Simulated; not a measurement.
Species: the promethium ion Pm4+. Configuration: [Xe] 4f3 (the NIST ground configuration).

Calculated with a radial shooting solver on a logarithmic mesh with Libxc functionals: scalar-relativistic Kohn-Sham, MS2 meta-GGA, spin-unpolarised, spherical densities, finite nucleus; meta-GGA in the generalised Kohn-Sham scheme; Fermi nuclear charge, rms radius 4.962 fm.

Energy parts (eV):
total: -272568.95
kinetic: 290723.24
electron-nucleus: -659844.22
Hartree: 102709.36
exchange-correlation: -6157.34

Orbitals (lengths in bohr, moments of r in powers of bohr):
orbital  occ.  eigenvalue (eV)      <r>      <r^2>   <1/r>      <r^4>
1s          2        -45109.21  0.02317  0.0007312   67.44  1.416e-06
2s          2        -7385.803  0.09889    0.01154   15.61  0.0002292
2p          6        -6595.547  0.08712   0.009264   14.66  0.0001698
3s          2        -1658.748   0.2600    0.07726   5.706   0.009021
3p          6        -1409.319   0.2586    0.07748   5.377   0.009469
3d         10        -1069.033   0.2364    0.06573   5.097   0.007729
4s          2        -373.8224   0.5901     0.3923   2.392     0.2227
4p          6        -291.3490   0.6236     0.4415   2.208     0.2900
4d         10        -174.9277   0.6795     0.5346   1.946     0.4614
4f          3         -50.2952   0.8732     0.9538   1.456      2.057
5s          2         -85.6333    1.377      2.119  0.9574      6.422
5p          6         -64.1843    1.548      2.688  0.8407      10.54
5d          0         -36.1356    2.011      4.597  0.6398      32.61
6s          0         -29.7534    3.018      10.09  0.4263      139.9

The highest occupied level is 4f at -50.295 eV. The electron density at the nucleus is 5.137e+05 e/bohr^3 (large components only). Summed over all electrons, <r^2> = 33.37 bohr^2, which gives a Langevin (diamagnetic) susceptibility term of -26.4 x 10^-6 cm^3/mol.

Run on one thread of a shared host, so times are rough (Arm Neoverse V2): 0.11 s of CPU time, 0.11 s wall, 10 iterations on 2228 mesh points.
